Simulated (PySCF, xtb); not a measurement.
ethylene glycol (C₂H₆O₂), SMILES C(CO)O.

GFN2-xTB (xtb) at its own geometry gives an orbital gap of 11.90 eV and a dipole moment of 2.84 D.

Geometry: B3LYP-D3(BJ)/def2-SVP. The values are those of a single conformer.

**Question.** What does PySCF with r2SCAN/def2-TZVP give? (Estimate from the structure and the level; the computed values follow.)

**Answer.** gap 7.07 eV (levels -6.39 and 0.68 eV), dipole 2.52 D.
